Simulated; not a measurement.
A set of 12 reactions (ligand exchange), with CCSD(T)/CBS values in kJ/mol:

| reaction | ΔE |
| --- | --- |
| `[NH2][AlH][BH]F` + `CNC` → `CN(C)BF` + `[NH2][AlH2]` | -191.8 |
| `C=C[SiH](F)OC` + `N[SiH2]F` → `C=C[SiH](F)N[SiH2]F` + CH₃OH | 35.7 |
| `FC(F)(F)O[SiH3]` + `FC1NCO1` → `FC1OCN1[SiH3]` + `OC(F)(F)F` | 35.5 |
| `C[SiH](F)S` + CH₃SH → `CS[SiH](C)S` + H–F | 72.4 |
| `FBBCl` + H₂S → `SBBCl` + H–F | 26.2 |
| `C=C[SiH](Br)C=C` + HCl → `C=C[SiH](Cl)C=C` + HBr | 1.1 |
| `P[SiH2]CCl` + HCl → `P[SiH2]Cl` + `CCl` | -100.0 |
| `C=C([SiH3])CF` + `C[NH][GeH3]` → `C[N]([SiH3])[GeH3]` + `C=CCF` | -56.9 |
| `[CH3][GaH][N]=C=O` + `OCO` → `[CH3][GaH][O]CO` + `N=C=O` | 19.9 |
| `CBC[SiH2]O` + `[SH][GeH3]` → `CB[S][GeH3]` + `C[SiH2]O` | -75.8 |
| `C[SiH2][O][ZnH]` + `O[SiH2]F` → `F[SiH2][O][ZnH]` + `C[SiH2]O` | -6.4 |
| `[CH3][In]([Cl])[Br]` + `CNC` → `C[N](C)[In]([CH3])[Br]` + HCl | 99.6 |

Calculated with an electronic-structure code (gas phase, PBE0-D4/def2-TZVP geometries, no zero-point term in ΔE). CBS: MP2 limit from def2 TZ/QZ plus the TZ coupled-cluster correction, frozen cores. This one scheme is used for every species. DFT in def2-TZVPP. B3LYP here is the variant with VWN-RPA as its local correlation; programs differ in this. def2 core potentials past Kr. For Br, Ga, Ge, In outer-core shells are correlated without core-valence functions, which leaves a few kJ/mol of doubt a bond. Scalar relativity is left out up to krypton. One conformer a species, not always the lowest. Close contacts that the SMILES don't draw, and that count in the energies: O···Ga 2.20 Å in `[CH3][GaH][O]CO`.

Give the mean, mean absolute and largest difference (level minus CCSD(T)/CBS, kJ/mol) for: PBE0-D4, B3LYP-D4, ωB97X-V, ωB97M-V, B2PLYP, HF/def2-TZVPP, MP2/def2-TZVPP, SCS-MP2/def2-TZVPP, HF/def2-QZVPP, MP2/def2-QZVPP, SCS-MP2/def2-QZVPP, HF/CBS(def2), MP2/CBS(def2), CCSD/CBS(def2). (Estimate.)

Computed: 
```
             level  mean  mean absolute  largest
           PBE0-D4   0.2            3.8     13.8
          B3LYP-D4   1.7            3.3     11.4
           ωB97X-V   2.6            3.9     12.1
           ωB97M-V   1.8            3.9     12.2
            B2PLYP   2.7            5.2     14.8
     HF/def2-TZVPP  10.5           16.2     45.6
    MP2/def2-TZVPP  -2.5            2.8    -10.4
SCS-MP2/def2-TZVPP   0.3            2.9      7.1
     HF/def2-QZVPP  10.9           16.9     45.0
    MP2/def2-QZVPP  -2.5            2.9     -9.7
SCS-MP2/def2-QZVPP   0.3            2.8      5.4
      HF/CBS(def2)  11.0           17.0     44.9
     MP2/CBS(def2)  -2.7            3.5     -9.2
    CCSD/CBS(def2)   1.9            2.8      6.1
```

The largest T1 diagnostic in the set is 0.018, for `N=C=O` (customary mark 0.02).

CCSD(T)/CBS is a level of theory with its own doubt, and the functionals carry their triple-zeta basis error, so these figures describe this set and don't rank the functionals.

Wall-clock times of runs on species here (2 to 15 atoms): PBE0-D4/def2-TZVPP single point (43 runs), 0.15 to 20 s each on 2 to 4 threads, plus one NVIDIA H100 GPU for 5 of the runs; wB97X-V/def2-TZVPP single point (43 runs), 0.4 to 31 s each on 2 to 4 threads, plus one NVIDIA H100 GPU for 5 of the runs; MP2/def2-QZVPP single point (29 runs), 3.5 to 84 s each on 2 to 4 threads, plus one NVIDIA H100 GPU for 5 of the runs; PBE0-D4/def2-TZVP vibrational analysis (35 runs), 1.2 s to 9.5 min each on 2 to 4 threads, plus one NVIDIA H100 GPU for 2 of the runs. They ran on various AMD EPYC, Arm Neoverse and Intel Xeon processors (where recorded). Some hosts and some GPUs were shared, so the times are rough. The program was a development build.
